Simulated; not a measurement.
Results of a calculation; reference values are marked as such.
Kinetic energies: the exact non-interacting value of the Kohn-Sham orbitals and orbital-free approximations, as 100 (|E| - |E exact|)/|E exact|, negative where the magnitude is too small. Species: Hf4+ [Xe] 4f14; Si2+ [Ne] 3s2; Tm46+ [Ar] 3d5; Ac2+ [Rn] 7s1. Level of theory: non-relativistic Kohn-Sham, PBE, spin-polarised, spherical densities, point nucleus (a radial shooting solver on a logarithmic mesh with Libxc functionals). Every spin shell is full or empty, so the densities are truly spherical. Functionals are evaluated on that one density, not self-consistently.

functional          Hf4+     Si2+    Tm46+     Ac2+
exact (hartree)  14318.4  287.939  11218.9  23720.5
Thomas-Fermi       -4.83    -7.56    -5.67    -4.45
von Weizsacker    -63.26   -36.43   -56.11   -65.85
TF + vW           +31.90   +56.01   +38.22   +29.71
TF + vW/9          -0.75    -0.50    -0.79    -0.65
revAPBEK           +0.14    +0.69    +0.18    +0.19
Perdew 92          -0.74    -0.48    -0.78    -0.64
Thakkar            -0.80    +0.01    -0.67    -0.79
Pearson            -0.92    -1.73    -1.18    -0.79
LKT               +16.54   +32.44   +20.55   +15.30
PG1               +12.90   +26.40   +16.28   +11.91
DePristo-Kress     -0.24    +0.03    -0.20    -0.19

Cost: 4 timed runs behind this took 0.16 to 0.41 s of wall time each, on one thread (processor not recorded).
